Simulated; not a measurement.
Species: C3H8S, charge 0, singlet. C3H8S (SMILES CCCS).
B3LYP-D3(BJ)/def2-TZVP minimum from the program:
```
C
H 1 1.0922
H 1 1.0938 2 106.37
C 1 1.5232 2 109.02 3 117.51
H 4 1.0908 1 111.06 2 -179.23
H 4 1.0920 5 107.05 1 120.69
C 1 1.5275 2 110.32 3 -118.99
H 7 1.0912 1 111.08 2 58.58
H 7 1.0925 8 107.75 1 -122.13
H 7 1.0925 8 107.75 9 -115.92
S 4 1.8277 5 109.07 6 112.19
H 11 1.3437 4 96.79 5 62.42
```

Atomisation energy term by term, kcal/mol (programs: the program). Open shells are spin-unrestricted; no spin-orbit coupling. Cores are frozen in correlated methods. Rows without X2C or -DK are non-relativistic. CBS(X,Y): correlation extrapolated as X^-3, Hartree-Fock from the larger set. A bracket is a step between two methods taken in the basis named. 'core' is core correlation in cc-pwCVTZ (1s frozen past Ne), 'X2C' scalar relativity in cc-pVTZ-DK, both at CCSD(T). Where a partner has so few electrons that a lower coupled-cluster level is exact, that level stands in.

```csv
term,basis,kcal/mol
Hartree-Fock,cc-pV(Q+d)Z,799.74
CCSD correlation,"CBS(cc-pV(T+d)Z,cc-pV(Q+d)Z)",249.79
(T),"CBS(cc-pV(T+d)Z,cc-pV(Q+d)Z)",14.20
CCSDT(Q) - CCSD(T),cc-pV(D+d)Z,0.48
core correlation,cc-pwCVTZ,3.77
scalar relativity,"X2C, cc-pVTZ-DK",-0.95
minus zero-point energy,"B3LYP-D3(BJ)/def2-TZVP, harmonic",-64.69
sum: D0,,1002.3
```
